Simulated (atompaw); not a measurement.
## S PAW (atompaw): all-electron and pseudo phase curves

S, PAW, made with atompaw 4.2.0.5 (LDA (PW92), non-relativistic). Core [Ne], reference 3s2 3p4. Waves: 3s (bound): rc 1.60 bohr; 3s channel at 3.25 Ry: rc 1.60 bohr; 3p (bound): rc 1.60 bohr; 3p channel at 3.4 Ry: rc 1.60 bohr. Local part: ultrasoft scheme with l = 2 at 1 Ry, radius 1.15 bohr. Core correction: smooth core density matched at 1.00 bohr. Augmentation charge: sinc compensation charge, radius 1.25 bohr; PAW radius 1.60 bohr; waves and projectors: modrrkj vanderbiltortho.

The phase is arctan(r·u′/u) with u = r·R(r), unwrapped; energies in Ry, scanned from -3 to 5 Ry. A pole is an energy at which the radial function vanishes at the test radius. The pseudo phase is shifted by a multiple of π to meet the all-electron one at the reference energy, and phase errors are pseudo minus all-electron; the curves can meet again beyond the range given. Levels narrower than the energy grid can be missing from the lists of poles.

Q: For each channel, where are the poles, and over which energies does the pseudopotential scatter like the atom?

A:

| channel | radius (bohr) | reference energy (Ry) | poles, all-electron | poles, pseudo | unbroken range about the reference energy with phases within 0.05 rad | phase error 1 Ry above the reference energy (rad) |
| --- | --- | --- | --- | --- | --- | --- |
| s | 1.60 | -1.26 | 3.13 | 2.47 | below 3.5 | -0.026 |
| p | 1.60 | -0.52 | 4.20 | 4.20 | the whole range | -0.000 |

Phases in the s channel:

| E (Ry) | all-electron | pseudo |
| --- | --- | --- |
| -3.00 | 0.851 | 0.861 |
| -2.76 | 0.765 | 0.778 |
| -2.52 | 0.656 | 0.671 |
| -2.28 | 0.516 | 0.534 |
| -2.04 | 0.337 | 0.357 |
| -1.80 | 0.117 | 0.136 |
| -1.56 | -0.132 | -0.119 |
| -1.32 | -0.384 | -0.381 |
| -1.08 | -0.610 | -0.618 |
| -0.84 | -0.796 | -0.812 |
| -0.60 | -0.944 | -0.965 |
| -0.36 | -1.058 | -1.083 |
| -0.12 | -1.149 | -1.176 |
| 0.12 | -1.220 | -1.249 |
| 0.36 | -1.278 | -1.308 |
| 0.60 | -1.326 | -1.357 |
| 0.84 | -1.366 | -1.398 |
| 1.08 | -1.400 | -1.433 |
| 1.32 | -1.430 | -1.464 |
| 1.56 | -1.456 | -1.490 |
| 1.80 | -1.478 | -1.514 |
| 2.04 | -1.499 | -1.536 |
| 2.28 | -1.517 | -1.556 |
| 2.52 | -1.534 | -1.575 |
| 2.76 | -1.549 | -1.592 |
| 3.00 | -1.564 | -1.608 |
| 3.24 | -1.577 | -1.624 |
| 3.48 | -1.590 | -1.639 |
| 3.72 | -1.602 | -1.654 |
| 3.96 | -1.613 | -1.669 |
| 4.20 | -1.625 | -1.684 |
| 4.44 | -1.635 | -1.699 |
| 4.68 | -1.646 | -1.714 |
| 4.92 | -1.657 | -1.730 |

Time and hardware: the atompaw run behind this took 0.65 s of wall time on one thread (processor not recorded).
